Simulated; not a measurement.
Reactions of `S[SiH]1C=C1`.

Program: an electronic-structure code. Geometries: PBE0-D4/def2-TZVP. ΔE: electronic, gas phase. CCSD(T)/CBS is the MP2 limit (def2-TZVPP, def2-QZVPP) plus CCSD(T) − MP2 in def2-TZVPP, frozen cores. DFT in def2-TZVPP. Elements past krypton have def2 core potentials. For Ga, Zr outer-core shells are correlated without core-valence functions, which leaves a few kJ/mol of doubt a bond. Scalar relativity is left out up to krypton. Each species was taken in one conformer, which may not be the lowest. Close contacts that the SMILES don't draw, and that count in the energies: S···Ga 2.77 Å in `[F][GaH][CH2]S`.

```json
{"reaction": "`S[SiH]1C=C1` + `O[SiH2]OCF` → `O[SiH2]O[SiH]1C=C1` + `FCS`", "ωB97M-V (kJ/mol)": "-59", "CCSD(T)/CBS(def2) (kJ/mol)": "-62"}
{"reaction": "`S[SiH]1C=C1` + `[CH3][GaH][F]` → `C1=C[SiH2]1` + `[F][GaH][CH2]S`", "ωB97M-V (kJ/mol)": "123", "CCSD(T)/CBS(def2) (kJ/mol)": "122"}
{"reaction": "`S[SiH]1C=C1` + `[SH][Zr]([SH])([SH])[Cl]` → `Cl[SiH]1C=C1` + `[SH][Zr]([SH])([SH])[SH]`", "ωB97M-V (kJ/mol)": "28", "CCSD(T)/CBS(def2) (kJ/mol)": "27"}
{"reaction": "`S[SiH]1C=C1` + `CO[SiH](F)[SiH3]` → `F[SiH]1C=C1` + `CO[SiH]([SiH3])S`", "ωB97M-V (kJ/mol)": "-3", "CCSD(T)/CBS(def2) (kJ/mol)": "-1"}
{"reaction": "`S[SiH]1C=C1` + `C#CCCC` → `C[SiH]1C=C1` + `C#CCCS`", "ωB97M-V (kJ/mol)": "66", "CCSD(T)/CBS(def2) (kJ/mol)": "69"}
```

Largest T1 diagnostic: 0.019, for `[SH][Zr]([SH])([SH])[SH]`.

Wall times of runs on species here (6 to 13 atoms): PBE0-D4/def2-TZVPP single point (16 runs), 1.3 to 14 s each on 2 to 4 threads, plus one NVIDIA H100 GPU for one of the runs; PBE0-D4/def2-TZVP vibrational analysis (14 runs), 27 s to 10 min each on 2 to 4 threads, plus one NVIDIA H100 GPU for 2 of the runs. They ran on various AMD EPYC, Arm Neoverse and Intel Xeon processors (where recorded). Some hosts and some GPUs were shared, and the program was a development build.
